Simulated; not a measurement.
Values are calculated unless marked as measured or tabulated.
Task: These are the eigenvalues of the occupied orbitals of an atom or ion with whole-number occupations (eV). Code: a radial shooting solver on a logarithmic mesh with Libxc functionals. Model: scalar-relativistic Kohn-Sham, PBE, spin-polarised, spherical densities, finite nucleus; Fermi nuclear charge, rms radius of each element as measured or else 0.836 A^(1/3) + 0.57 fm.

| orbital | eigenvalue |
|---|---|
| 1s down | -125398.9 |
| 1s up | -125398.9 |
| 2s up | -23739.33 |
| 2s down | -23739.31 |
| 2p up | -19508.62 |
| 2p down | -19508.60 |
| 3s up | -6055.089 |
| 3s down | -6054.375 |
| 3p up | -4889.113 |
| 3p down | -4888.363 |
| 3d up | -3923.484 |
| 3d down | -3922.900 |
| 4s up | -1570.315 |
| 4s down | -1569.857 |
| 4p up | -1189.674 |
| 4p down | -1189.297 |
| 4d up | -822.7182 |
| 4d down | -822.3005 |
| 4f up | -440.2155 |
| 4f down | -439.5371 |
| 5s up | -352.6579 |
| 5s down | -350.3722 |
| 5p up | -233.4319 |
| 5p down | -230.4096 |
| 5d up | -112.1772 |
| 5d down | -108.4490 |
| 6s up | -51.9053 |
| 6s down | -48.1302 |
| 6p up | -23.8137 |
| 6p down | -20.9992 |
| 7s up | -4.0391 |
| 5f up | -3.7122 |
| 7s down | -3.5791 |

Which element is it, and in what charge state? The configuration may be excited. Open shells, if any, are filled with parallel spins first.

Result: Z = 95, americium, charge 0: Am in [Rn] 5f7 7s2. The list shows which subshells hold electrons but not how many an open one holds; the 1s level, -4608.3 hartree, gives Z - s = 96.0 by -(Z - s)^2/2, which with screening and relativity narrows Z to a few neighbours, and the depths of the outer levels then fix element, charge and occupations together.

Timing: the run behind this took 0.39 s on one thread (processor not recorded).
